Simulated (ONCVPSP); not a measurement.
# Pm (Z = 61) ONCV: all-electron and pseudo phase curves

promethium (Pm), optimised norm-conserving Vanderbilt (ONCV), made with ONCVPSP 4.0.1 (PW91, scalar-relativistic). Core [Kr] 4d10, reference 4f5 5s2 5p6 6s2. Waves: 5s+6s: rc 2.50 bohr, ncon 5, nbas 8, qcut 4.3 1/bohr, 2 projectors; 5p: rc 1.60 bohr, ncon 4, nbas 7, qcut 4.7 1/bohr, 2 projectors, debl 3.3 Ha; d scattering state at 0.22 Ha: rc 2.05 bohr, ncon 3, nbas 8, qcut 5.2 1/bohr, 2 projectors, debl 2 Ha; 4f: rc 0.95 bohr, ncon 4, nbas 9, qcut 21.2 1/bohr, 2 projectors, debl 0.5 Ha. Local part: polynomial inside 0.80 bohr (lpopt 5, dvloc0 6 Ha). Core correction: none.

In the d channel the program set the typed energies aside and used 0.050, 2.050 Ha.

The phase is arctan(r·R′/R) of the radial function R(r), unwrapped; energies in Ha, scanned from -3 to 5 Ha. A pole is an energy at which the radial function vanishes at the test radius. The pseudo phase is shifted by a multiple of π to meet the all-electron one at the reference energy, and phase errors are pseudo minus all-electron; the curves can meet again beyond the range given. Levels narrower than the energy grid can be missing from the lists of poles.

```json
{"channel": "s", "radius (bohr)": "2.53", "reference energy (Ha)": "-0.13", "poles, all-electron": "-1.41, 2.58", "poles, pseudo": "-1.41, 2.50", "unbroken range about the reference energy with phases within 0.05 rad": "below 3.5", "phase error 1 Ha above the reference energy (rad)": "-0.002"}
{"channel": "p", "radius (bohr)": "1.63", "reference energy (Ha)": "-0.83", "poles, all-electron": "1.90", "poles, pseudo": "0.22, 1.90", "unbroken range about the reference energy with phases within 0.05 rad": "below 0.2", "phase error 1 Ha above the reference energy (rad)": "-0.005"}
{"channel": "d", "radius (bohr)": "2.08", "reference energy (Ha)": "0.05", "poles, all-electron": "1.64", "poles, pseudo": "1.64, 4.74", "unbroken range about the reference energy with phases within 0.05 rad": "below 3.6", "phase error 1 Ha above the reference energy (rad)": "-0.000"}
{"channel": "f", "radius (bohr)": "0.97", "reference energy (Ha)": "-0.08", "poles, all-electron": "2.78", "poles, pseudo": "2.78", "unbroken range about the reference energy with phases within 0.05 rad": "the whole range", "phase error 1 Ha above the reference energy (rad)": "-0.000"}
```

Note: ghosts flagged at negative energy: s at -289.6 eV; GHOST(+) flagged for p at 6.4 eV, d at 128.8 eV. A true bound ghost makes a file unfit for plane-wave use.

Phases in the p channel:

```csv
E (Ha),all-electron,pseudo
-2.98,0.980,0.976
-2.76,0.904,0.900
-2.54,0.805,0.800
-2.32,0.671,0.666
-2.10,0.487,0.482
-1.88,0.241,0.237
-1.66,-0.062,-0.065
-1.44,-0.378,-0.380
-1.22,-0.655,-0.655
-1.00,-0.867,-0.867
-0.78,-1.024,-1.024
-0.56,-1.139,-1.139
-0.34,-1.226,-1.226
-0.12,-1.293,-1.294
0.10,-1.346,-1.349
0.32,-1.390,-4.526
0.54,-1.426,-4.566
0.76,-1.457,-4.598
0.98,-1.484,-4.625
1.20,-1.508,-4.649
1.42,-1.530,-4.671
1.64,-1.550,-4.691
1.86,-1.568,-4.709
2.08,-1.585,-4.727
2.30,-1.602,-4.744
2.52,-1.618,-4.760
2.74,-1.635,-4.776
2.96,-1.651,-4.792
3.18,-1.667,-4.809
3.40,-1.685,-4.826
3.62,-1.703,-4.844
3.84,-1.722,-4.864
4.06,-1.744,-4.885
4.28,-1.768,-4.909
4.50,-1.795,-4.936
4.72,-1.826,-4.968
4.94,-1.864,-5.005
```

The ONCVPSP run behind this took 6 s on one thread (processor not recorded).
